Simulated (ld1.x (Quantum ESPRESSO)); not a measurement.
# Ranking TM semilocal potentials for plutonium

All share these settings but for the change named:

| Quantity | Value |
| --- | --- |
| Element | Pu (Z = 94) |
| Generator | ld1.x (Quantum ESPRESSO) 7.5 |
| Type | norm-conserving Troullier–Martins (semilocal form) |
| Functional | PBEsol |
| Relativity | scalar-relativistic |
| Frozen core | [Xe] 4f14 5d10 |
| Valence charge | 16 |
| Reference configuration | 5f5 6s2 6p6 6d0 7s0 7p0 (charge +3) |
| Partial waves | 6s (bound): rc 2.15 bohr; 6p (bound): rc 1.60 bohr; 6d (bound, empty): rc 3.85 bohr; 5f (bound): rc 1.60 bohr |
| Local potential | the f channel |
| Core correction | Bessel-smoothed model core inside 1.40 bohr |

Cutoff: the first of the cutoffs (Ry, on a coarse ladder) from which the occupation-weighted sum of valence levels, in a spherical-Bessel basis at the reference potential, stays within 10 and 1 mRy of its value at 400 Ry; the density cutoff is not measured.

The base gives 100 Ry.

Of 12 variants that were run, those that failed, showed a ghost or another fault, or gave nearly equal values are left out.

In the semilocal form every listed channel keeps its own potential, so the choice of the local channel does not act on these tests. It acts once the file is put into the separable form.

A variant can come out equal or close to the base.

Task: Rank these variants from softest to hardest (loose cutoff).
A. wave 5f (bound): rc 1.60 bohr becomes 5f (bound): rc 2.20 bohr
B. all radii but the core radius scaled by about 0.86 (s 1.84, p 1.38, d 3.32, f 1.38 bohr)
C. local potential the s channel

Result: A (80 Ry), C (100 Ry), B (120 Ry).

Timing: 4 timed runs behind this took 2.6 to 2.7 s of wall time each, on one thread (processor not recorded).
